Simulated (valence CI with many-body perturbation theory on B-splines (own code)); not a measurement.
## From CI to CI+MBPT in Cn⁸⁰⁺

Computed by configuration interaction combined with many-body perturbation theory (CI+MBPT): four valence electrons over a frozen Dirac-Fock core [Ar] 3d10, radial functions for each j: 11 s, 11 p, 9 d, 7 f, 5 g, 2 h, 1 i, with the one-electron correlation potential Σ1 (screened to all orders), the two-electron term Σ2, the three-electron term Σ3, Breit, model QED; selected single and double excitations, second order for the rest (own B-spline code, finite nucleus).

The last digits are not significant, and no measured levels were compared; by estimate large intervals hold to a few tenths of a per cent, small ones and those within an open d or f shell to about a per cent. The start configuration was taken from a lighter ion of the sequence.

Each rung adds one term. CI alone is the Dirac-Coulomb CI over the frozen core; QED comes last and gives the full result, which names the levels. Energies are above (4s^2 4p1/2^2) J=0 on the same rung, in Ry.

Levels are named by their leading jj configuration (3d3/2^4 stands for four electrons in 3d with j = 3/2), which in mixed levels can hold well under half, so a name can repeat and another be missing.

```
                 Level  CI alone
(4s^2 4p1/2 4p3/2) J=1     70.29
(4s^2 4p1/2 4p3/2) J=2     70.82
(4s 4p1/2^2 4p3/2) J=2     85.76
(4s 4p1/2^2 4p3/2) J=1     87.60
(4s^2 4p1/2 4d3/2) J=2     92.19
(4s^2 4p1/2 4d3/2) J=1     94.88
(4s^2 4p1/2 4d5/2) J=2    106.24
(4s^2 4p1/2 4d5/2) J=3    106.45
(4s 4p1/2^2 4d3/2) J=1    107.80
(4s 4p1/2^2 4d3/2) J=2    108.39
(4s 4p1/2^2 4d5/2) J=3    121.55
(4s 4p1/2^2 4d5/2) J=2    122.61
(4s^2 4p1/2 4f5/2) J=3    129.07
(4s^2 4p1/2 4f5/2) J=2    129.96
(4s^2 4p1/2 4f7/2) J=3    133.75
(4s^2 4p1/2 4f7/2) J=4    133.83
```

(1) What do these energies become with core correlation, Breit and QED?

(2) How does the ionisation energy move along the ladder, and which term matters most?

Results:

(1) (4s^2 4p1/2 4p3/2) J=1 69.64 (-0.648); (4s^2 4p1/2 4p3/2) J=2 70.14 (-0.672); (4s 4p1/2^2 4p3/2) J=2 85.10 (-0.660); (4s 4p1/2^2 4p3/2) J=1 86.89 (-0.711); (4s^2 4p1/2 4d3/2) J=2 91.30 (-0.888); (4s^2 4p1/2 4d3/2) J=1 93.90 (-0.979); (4s^2 4p1/2 4d5/2) J=2 105.18 (-1.067); (4s^2 4p1/2 4d5/2) J=3 105.37 (-1.083); (4s 4p1/2^2 4d3/2) J=1 106.94 (-0.863); (4s 4p1/2^2 4d3/2) J=2 107.50 (-0.886); (4s 4p1/2^2 4d5/2) J=3 120.47 (-1.073); (4s 4p1/2^2 4d5/2) J=2 121.53 (-1.071); (4s^2 4p1/2 4f5/2) J=3 127.85 (-1.223); (4s^2 4p1/2 4f5/2) J=2 128.76 (-1.201); (4s^2 4p1/2 4f7/2) J=3 132.45 (-1.294); (4s^2 4p1/2 4f7/2) J=4 132.52 (-1.318).

(2) CI alone 7665.9, + Σ1 7668.6, + Σ2 7669.8, + Σ3 7669.6, + Breit 7651.8, + QED 7650.1 eV. The largest step is Breit, -17.7 eV.

Time and hardware: the calculation behind this took 3.8 min of wall time on one thread of Arm Neoverse V1. The host was shared with other jobs, which can slow a run.
